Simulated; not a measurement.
The numbers below are computed, except where a source is named.
The aluminium ion Al3+, 10 electrons, occupied as [Ne] (the NIST ground configuration).

Level of theory: non-relativistic Kohn-Sham, TPSS, spin-polarised, spherical densities, point nucleus; meta-GGA in the generalised Kohn-Sham scheme (a radial shooting solver on a logarithmic mesh with Libxc functionals).

Energy parts (hartree):
part                      energy
total                 -240.43013
kinetic                240.08211
electron-nucleus      -561.27618
Hartree                 98.61760
exchange-correlation   -17.85367

Orbitals (lengths in bohr, moments of r in powers of bohr; <r^-3> diverges for s and p1/2):
orbital  occ.  eigenvalue (hartree)  <r^-3>    <r^2>  <1/r>      <r^4>
1s          2             -56.95070       -  0.01950  12.59  0.0009847
2s          2              -5.27234       -   0.4643  2.342     0.3998
2p          6              -3.84208   35.83   0.4513  2.220     0.4545

The highest occupied level is 2p at -104.55 eV. The electron density at the nucleus is 1400 e/bohr^3. Summed over all electrons, <r^2> = 3.676 bohr^2, which gives a Langevin (diamagnetic) susceptibility term of -2.91 x 10^-6 cm^3/mol. The density falls to 0.001 e/bohr^3 at r = 1.97 bohr. For comparison, the ionisation energy in NIST's Atomic Spectra Database is 119.99 eV (measured). In exact Kohn-Sham theory the highest level is minus the ionisation energy, but local and semilocal functionals leave it too shallow, through self-interaction and a potential that decays too fast; potentials with the right tail come closer. Virial ratio -V/T = 2.00145.

Cost: the calculation behind this needed 0.16 s on one thread (processor not recorded).
